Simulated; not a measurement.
```yaml
crystal:
  periodic: [false, false, false]
  atoms:
    - {symbol: C, position_ang: [1.447507, 2.399539, -1.326171]}
    - {symbol: C, position_ang: [1.642277, 1.201714, -0.406508]}
    - {symbol: C, position_ang: [2.746474, 0.284033, -0.913911]}
    - {symbol: In, position_ang: [-0.209435, 0.084449, -0.301231]}
    - {symbol: F, position_ang: [-0.525653, -0.453354, -2.196016]}
    - {symbol: C, position_ang: [-1.880767, -0.738454, 0.801798]}
    - {symbol: C, position_ang: [-1.687631, -0.744373, 2.310098]}
    - {symbol: C, position_ang: [-2.217682, -2.117745, 0.252745]}
    - {symbol: H, position_ang: [2.391383, 2.947310, -1.443931]}
    - {symbol: h, position_ang: [1.126210, 2.088342, -2.323804]}
    - {symbol: H, position_ang: [0.708392, 3.108816, -0.943038]}
    - {symbol: H, position_ang: [1.887174, 1.548074, 0.601432]}
    - {symbol: H, position_ang: [2.952001, -0.545115, -0.230939]}
    - {symbol: H, position_ang: [2.495451, -0.140681, -1.889641]}
    - {symbol: H, position_ang: [3.682692, 0.844257, -1.034143]}
    - {symbol: H, position_ang: [-2.699686, -0.053813, 0.550588]}
    - {symbol: H, position_ang: [-0.854729, -1.387197, 2.610711]}
    - {symbol: H, position_ang: [-2.583137, -1.131879, 2.812116]}
    - {symbol: H, position_ang: [-1.494569, 0.253294, 2.712802]}
    - {symbol: H, position_ang: [-1.435931, -2.846969, 0.487475]}
    - {symbol: H, position_ang: [-2.343924, -2.107681, -0.831479]}
    - {symbol: H, position_ang: [-3.146395, -2.492557, 0.701055]}
basis:
  gaussian: {orbitals: def2-SVPD}
hamiltonian: {xc: {name: HF}}
correlation: {method: rpa}
accuracy: high
```

```sh
$ dft run in.yaml --threads 4 --pin off --events-out ev --progress --plain --max-ram 46080MiB --backend cpu
```

(1) How does the program answer? (An estimate is asked.)

Answers

(1) The program gave: The input was rejected before any iteration.
```
Error: YAML parse error: error: line 13 column 16: `h` is not an element symbol (H … Og, case-exact)
11 |     - {symbol: C, position_ang: [-2.217682, -2.117745, 0.252745]}
12 |     - {symbol: H, position_ang: [2.391383, 2.947310, -1.443931]}
13 |     - {symbol: h, position_ang: [1.126210, 2.088342, -2.323804]}
14 |     - {symbol: H, position_ang: [0.708392, 3.108816, -0.943038]}
15 |     - {symbol: H, position_ang: [1.887174, 1.548074, 0.601432]}
```
